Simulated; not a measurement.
Values are calculated unless marked as measured or tabulated.
Species: B. Configuration: [He] 2s2 2p1.

Code: a radial shooting solver on a logarithmic mesh with Libxc functionals. Model: Dirac Kohn-Sham, PBE, spin-unpolarised, spherical densities, point nucleus; open shells fill j = l - 1/2 first.

Energy parts (hartree):
part                     energy
total                 -24.60328
kinetic                24.52011
electron-nucleus      -56.88758
Hartree                11.56351
exchange-correlation   -3.79931

Orbitals (lengths in bohr, moments of r in powers of bohr; r(max) is where P^2 peaks; r(90%) holds 90 % of the orbital's charge):
orbital,occ.,eigenvalue (hartree),r(max),r(90%),<r>,<r^4>
1s1/2,2,-6.63635,0.2104,0.593,0.3294,0.05807
2s1/2,2,-0.34698,1.517,3.11,1.952,41.23
2p1/2,1,-0.13259,1.577,3.97,2.301,117.3
2p3/2,0,-0.13247,1.578,3.98,2.302,117.5

The highest occupied level is 2p1/2 at -3.608 eV. For comparison, the ionisation energy in NIST's Atomic Spectra Database is 8.298 eV (measured). In exact Kohn-Sham theory the highest level is minus the ionisation energy, but local and semilocal functionals leave it too shallow, through self-interaction and a potential that decays too fast; potentials with the right tail come closer. Summed over all electrons, <r^2> = 16.38 bohr^2, which gives a Langevin (diamagnetic) susceptibility term of -13 x 10^-6 cm^3/mol. The density falls to 0.001 e/bohr^3 at r = 3.90 bohr.

Beside tabulated values, note that spin-unpolarised runs miss the spin-polarisation part of the exchange energy of open shells.

The calculation behind this took 0.04 s of wall time on one thread (processor not recorded).
